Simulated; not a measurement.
Species: furan-2-ylgermane, C₄H₆GeO, charge 0, multiplicity 1. 
Structure (B3LYP-D3(BJ)/def2-TZVP minimum search):
SMILES: [c]1(ccco1)[GeH3]
```xyz
12

Ge     1.5568     0.0327    -0.0397
C     -0.3808     0.0988     0.0096
C     -1.2718     1.1291     0.0309
C     -2.5806     0.5537     0.0650
C     -2.3988    -0.7894     0.0623
O     -1.0738    -1.0888     0.0289
H      2.0992    -0.6972     1.1999
H      2.0500     1.4868    -0.0543
H      2.0354    -0.7007    -1.3034
H     -1.0243     2.1775     0.0231
H     -3.5238     1.0724     0.0884
H     -3.0731    -1.6274     0.0806
```

Basis-set convergence of Hartree-Fock and CCSD(T) correlation energies (hartree) with the program. Cores are frozen in the correlated levels unless marked. Spin-orbit coupling is left out. The frozen core is the preceding noble-gas configuration, with the filled d and f shells of earlier blocks. Non-relativistic.

The Hartree-Fock reference is unstable (checked in the largest basis), which strains HF and MP2. 

```tsv
basis	functions	E(HF)	E(corr, CCSD(T))
cc-pVDZ	127	-2305.13474	-0.88240
cc-pVTZ	277	-2305.27146	-1.06831
cc-pVQZ	523	-2305.29052	-1.12742
```

Extrapolating the two largest sets (X = 3 and 4) as X^-3: E(corr) = (64·(-1.12742) - 27·(-1.06831))/37 = -1.1706 Eh, an estimate of the basis-set limit. The largest set recovers 96.3 % of it, the smallest 75.4 %.
